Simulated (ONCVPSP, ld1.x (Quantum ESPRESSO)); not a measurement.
**Pseudopotentials across the periodic table**

Generated with ld1.x 7.5 (TM, RRKJ, ultrasoft, PAW), atompaw 4.2 or ONCVPSP 4.0.1. The cutoff is in Ry: for ld1.x and atompaw files where the sum of valence levels is converged to 10 mRy in a Bessel basis, for ONCV files where the hardest occupied wave has 1 mHa per electron of residual kinetic energy. The error is the largest all-electron minus pseudo excitation energy over each file’s own four to seven test configurations (ionisations up to +4, promotions, holes and added fractions of an electron), all of which were solved. The labels leave out finer settings (local radius, basis sizes, second energies), which also bear on the numbers. Spin-polarised tests are not counted. The rows are a selection from randomly drawn settings: files with unsolved tests, undetermined cutoffs or missed reference levels are left out.

A true bound ghost makes a file unfit for plane-wave use even where its test errors are small: the radial tests pick states by their node count and pass the ghost by.

| element | potential | cutoff (Ry) | largest error (meV) | bound ghosts |
| --- | --- | --- | --- | --- |
| B | ultrasoft, LDA (PZ), scalar-relativistic, rc 1.25/3.00/2.55 (spd), local smoothed, core correction no, reference 2s2 2p1 | 18 | +97 | none |
| Mg | ONCV, PBE, scalar-relativistic, rc 1.30/0.75/1.00 (spd), local smoothed, core correction yes, reference 2s2 2p6 3s2, qcut 10.8/16.9/8.1, projectors 2/2/2 | 244 | -1.1 | none |
| Nb | ONCV, PBE, scalar-relativistic, rc 1.20/2.40/2.80 (spd), local smoothed, core correction yes, reference 4s2 4p6 4d4 5p1, qcut 4.4/5.4/4.6, projectors 2/2/2 | 288 | -184 | none |
| Sb | ONCV, LDA (Perdew-Wang 92), scalar-relativistic, rc 2.32/2.56 (sp), local s, core correction no, reference 5s2 5p3, qcut 3.3/3.6, projectors 0/1 | 12 | +132 | none |
| Te | ONCV, PBEsol, scalar-relativistic, rc 1.75/1.55/0.90 (spd), local smoothed, core correction yes, reference 4p6 4d10 5s2 5p3, qcut 2.9/8.8/9.7, projectors 1/2/3 | 118 | -283 | s, d |
| I | TM, LDA (PZ), scalar-relativistic, rc 1.46/1.52 (sp), local p, core correction no, reference 5s2 5p4.75 | 70 | +71 | s |
| Hg | ONCV, LDA (Perdew-Wang 92), scalar-relativistic, rc 1.70/1.40/1.65 (spd), local smoothed, core correction no, reference 5s2 5p6 5d10 6s1.75, qcut 9.2/10.6/10.4, projectors 2/3/3 | 76 | -101 | none |
| At | TM, revPBE, fully relativistic, rc 1.80/2.30/3.28 (spd), local smoothed, core correction no, reference 6s2 6p5 | 30 | -165 | none |

Fill in the row for Pd: ONCV, PBEsol, fully relativistic, rc 1.10/1.05/1.60 (spd), local smoothed, core correction no, reference 4s2 4p6 4d8, qcut 6.6/6.5/9.3, projectors 2/3/3.

cutoff 257 Ry, largest error +2.5 meV, bound ghosts: p3/2, p1/2.

Cost: 9 timed runs behind this needed 1.7 to 7.1 s of wall time each (median 3.9 s), on one thread (processor not recorded).
